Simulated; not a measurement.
Consider the substitution at a C–Te bond: `[TeH]C1O[SiH2]1` + H–F → `FC1O[SiH2]1` + H₂Te.

Isolated molecules relaxed with PBE0-D4/def2-TZVP; ΔE leaves out vibrations. CCSD(T)/CBS is the MP2 limit (def2-TZVPP, def2-QZVPP) plus CCSD(T) − MP2 in def2-TZVPP, frozen cores. This one scheme is used for every species. Functionals use def2-TZVPP. def2 core potentials past Kr. For Te outer-core shells are correlated without core-valence functions, which leaves a few kJ/mol of doubt a bond.

`[TeH]C1O[SiH2]1`:

Z-matrix (Å, degrees):
```
C
O 1 1.466
Si 1 1.802 2 60.2
Te 1 2.126 2 117.3 3 117.0
H 1 1.088 2 112.4 3 -115.1
H 3 1.477 1 120.5 2 101.7
H 3 1.478 1 123.0 2 -99.0
H 4 1.659 1 94.5 2 -82.3
```

H–F:

```xyz
2

F    -0.136    0.004   -0.439
H     0.136   -0.004    0.439
```

`FC1O[SiH2]1`:

Z-matrix (Å, degrees):
```
C
O 1 1.418
Si 1 1.819 2 61.0
F 1 1.360 2 112.6 3 113.9
H 1 1.089 2 113.7 3 -121.2
H 3 1.476 1 120.6 2 99.0
H 3 1.478 1 123.6 2 -96.1
```

H₂Te:

Z-matrix (Å, degrees):
```
Te
H 1 1.656
H 1 1.656 2 90.4
```

```csv
species,r2SCAN energy (Eh)
`[TeH]C1O[SiH2]1`,-673.29236
H–F,-100.44665
`FC1O[SiH2]1`,-504.41764
H₂Te,-269.31348
```

(1) Work out ΔE.

Largest T1 diagnostic among the species: 0.015.

## Answers

(1) ΔE = (-504.41764) + (-269.31348) − (-673.29236) − (-100.44665) = 0.00789 Eh = +0.21 eV. CCSD(T)/CBS gives +0.48 eV.

In def2-TZVPP, CCSD(T) changes the Hartree–Fock value by +0.33 eV (the triples alone add +0.05 eV) and MP2 changes it by +0.52 eV. The D4 term adds +0.12 eV with B3LYP and +0.07 eV with PBE0; it sums over pairs of atoms, weighted by their polarisabilities, and B3LYP, whose exchange is more repulsive, gets the larger term.

B3LYP here is the variant with VWN-RPA as its local correlation; programs differ in this.

Wall times of runs on species here (2 to 8 atoms): PBE0-D4/def2-TZVPP single point (4 runs), 0.15 to 2.5 s each on 2 to 4 threads; CCSD(T)/def2-QZVPP single point (2 runs), 0.75 to 3 s each on 2 threads; PBE0-D4/def2-TZVP relaxation (4 runs), 0.76 to 36 s each on 2 to 4 threads; CCSD(T)/def2-TZVPP single point (4 runs), 0.25 s to 1.7 min each on 2 to 4 threads. The processor was Arm Neoverse V1 (where recorded). Some hosts were shared with other jobs. The program was a development build.
